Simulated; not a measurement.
C20H4F8MnN5⁺, that is MnN octafluoroporphyrin with one electron fewer. The state is a doublet with charge 1. Geometry PBE-D4/def2-SVP, that of the neutral singlet; atoms count from 1.

Cartesian coordinates in Å:
```
F -5.1608 0.7250 1.6294
C -3.8378 0.8558 1.6608
C -3.0566 1.5705 2.5318
F -3.4200 2.3175 3.5702
C -1.6866 1.3827 2.1105
C -0.6042 1.9646 2.7593
C 0.7089 1.8080 2.3323
N 1.1341 1.0659 1.2492
C 2.5069 1.2031 1.2160
C 3.3703 0.6280 0.2914
C 2.9336 -0.1698 -0.7593
N 1.6268 -0.5198 -1.0325
C 1.6790 -1.3142 -2.1598
C 0.5973 -1.9022 -2.8042
C -0.7165 -1.7392 -2.3817
N -1.1402 -1.0109 -1.2887
C -2.5143 -1.1368 -1.2637
C -3.3767 -0.5699 -0.3331
C -2.9409 0.2356 0.7119
N -1.6329 0.5746 0.9931
C -2.9669 -1.9463 -2.3725
F -4.2438 -2.2252 -2.6177
C -1.8472 -2.3214 -3.0689
F -1.7486 -3.0613 -4.1695
C 3.0436 -1.4537 -2.6158
F 3.4012 -2.1478 -3.6923
C 3.8250 -0.7410 -1.7434
F 5.1424 -0.5596 -1.7483
C 2.9541 2.0621 2.2892
F 4.2253 2.3922 2.4976
C 1.8341 2.4390 2.9844
F 1.7297 3.2320 4.0468
H -0.7967 2.5882 3.6426
H 4.4466 0.8246 0.3872
H 0.7883 -2.5130 -3.6967
H -4.4543 -0.7558 -0.4367
Mn 0.0319 -0.2872 0.2065
N 0.1658 -1.4943 1.0743
```

Single mean-field runs in def2-SVP are fitted with def2-universal-jkfit.

(1) Estimate the Mulliken populations of the heavy atoms from the PBE0/def2-SVP orbitals of the program.

(2) Where does the spin sit?

(3) And the Mayer bond orders between heavy atoms (over 0.3, the first 40 of 41)?

Answers

(1) 
```json
{"atom": "F1", "charge (e)": "-0.15", "spin (α − β)": "0.01", "d electrons": "–"}
{"atom": "C2", "charge (e)": "0.25", "spin (α − β)": "0.01", "d electrons": "–"}
{"atom": "C3", "charge (e)": "0.25", "spin (α − β)": "0.01", "d electrons": "–"}
{"atom": "F4", "charge (e)": "-0.15", "spin (α − β)": "0.01", "d electrons": "–"}
{"atom": "C5", "charge (e)": "0.12", "spin (α − β)": "0.20", "d electrons": "–"}
{"atom": "C6", "charge (e)": "-0.03", "spin (α − β)": "-0.13", "d electrons": "–"}
{"atom": "C7", "charge (e)": "0.12", "spin (α − β)": "0.20", "d electrons": "–"}
{"atom": "N8", "charge (e)": "-0.40", "spin (α − β)": "-0.07", "d electrons": "–"}
{"atom": "C9", "charge (e)": "0.12", "spin (α − β)": "0.20", "d electrons": "–"}
{"atom": "C10", "charge (e)": "-0.03", "spin (α − β)": "-0.13", "d electrons": "–"}
{"atom": "C11", "charge (e)": "0.12", "spin (α − β)": "0.20", "d electrons": "–"}
{"atom": "N12", "charge (e)": "-0.40", "spin (α − β)": "-0.07", "d electrons": "–"}
{"atom": "C13", "charge (e)": "0.12", "spin (α − β)": "0.20", "d electrons": "–"}
{"atom": "C14", "charge (e)": "-0.03", "spin (α − β)": "-0.13", "d electrons": "–"}
{"atom": "C15", "charge (e)": "0.12", "spin (α − β)": "0.20", "d electrons": "–"}
{"atom": "N16", "charge (e)": "-0.40", "spin (α − β)": "-0.07", "d electrons": "–"}
{"atom": "C17", "charge (e)": "0.12", "spin (α − β)": "0.20", "d electrons": "–"}
{"atom": "C18", "charge (e)": "-0.03", "spin (α − β)": "-0.13", "d electrons": "–"}
{"atom": "C19", "charge (e)": "0.12", "spin (α − β)": "0.20", "d electrons": "–"}
{"atom": "N20", "charge (e)": "-0.40", "spin (α − β)": "-0.07", "d electrons": "–"}
{"atom": "C21", "charge (e)": "0.25", "spin (α − β)": "0.01", "d electrons": "–"}
{"atom": "F22", "charge (e)": "-0.15", "spin (α − β)": "0.01", "d electrons": "–"}
{"atom": "C23", "charge (e)": "0.25", "spin (α − β)": "0.01", "d electrons": "–"}
{"atom": "F24", "charge (e)": "-0.15", "spin (α − β)": "0.01", "d electrons": "–"}
{"atom": "C25", "charge (e)": "0.25", "spin (α − β)": "0.01", "d electrons": "–"}
{"atom": "F26", "charge (e)": "-0.15", "spin (α − β)": "0.01", "d electrons": "–"}
{"atom": "C27", "charge (e)": "0.25", "spin (α − β)": "0.01", "d electrons": "–"}
{"atom": "F28", "charge (e)": "-0.15", "spin (α − β)": "0.01", "d electrons": "–"}
{"atom": "C29", "charge (e)": "0.25", "spin (α − β)": "0.01", "d electrons": "–"}
{"atom": "F30", "charge (e)": "-0.15", "spin (α − β)": "0.01", "d electrons": "–"}
{"atom": "C31", "charge (e)": "0.25", "spin (α − β)": "0.01", "d electrons": "–"}
{"atom": "F32", "charge (e)": "-0.15", "spin (α − β)": "0.01", "d electrons": "–"}
{"atom": "Mn37", "charge (e)": "0.74", "spin (α − β)": "0.06", "d electrons": "5.39"}
{"atom": "N38", "charge (e)": "-0.12", "spin (α − β)": "-0.05", "d electrons": "–"}
```
Mulliken values depend strongly on the basis.

(2) Summed by element: F 0.04, C 1.19, N -0.31, H 0.02, Mn 0.06, of 1 unpaired in all. Largest on single atoms: C17 0.20, C19 0.20, C13 0.20.

(3) N8–Mn37 0.56 (2.03 Å); N12–Mn37 0.56 (2.03 Å); N16–Mn37 0.56 (2.03 Å); N20–Mn37 0.56 (2.03 Å); Mn37–N38 2.91 (1.49 Å); F1–C2 1.17 (1.33 Å); C2–C3 1.49 (1.37 Å); C2–C19 1.06 (1.45 Å); C3–F4 1.17 (1.33 Å); C3–C5 1.06 (1.45 Å); C5–C6 1.35 (1.39 Å); C5–N20 1.21 (1.38 Å); C6–C7 1.35 (1.39 Å); C7–N8 1.21 (1.38 Å); C7–C31 1.06 (1.45 Å); N8–C9 1.21 (1.38 Å); C9–C10 1.35 (1.39 Å); C9–C29 1.06 (1.45 Å); C10–C11 1.35 (1.39 Å); C11–N12 1.21 (1.38 Å); C11–C27 1.06 (1.45 Å); N12–C13 1.21 (1.38 Å); C13–C14 1.35 (1.39 Å); C13–C25 1.06 (1.45 Å); C14–C15 1.35 (1.39 Å); C15–N16 1.21 (1.38 Å); C15–C23 1.06 (1.45 Å); N16–C17 1.21 (1.38 Å); C17–C18 1.35 (1.39 Å); C17–C21 1.06 (1.45 Å); C18–C19 1.35 (1.39 Å); C19–N20 1.21 (1.38 Å); C21–F22 1.17 (1.33 Å); C21–C23 1.49 (1.37 Å); C23–F24 1.17 (1.33 Å); C25–F26 1.17 (1.33 Å); C25–C27 1.49 (1.37 Å); C27–F28 1.17 (1.33 Å); C29–F30 1.17 (1.33 Å); C29–C31 1.49 (1.37 Å).
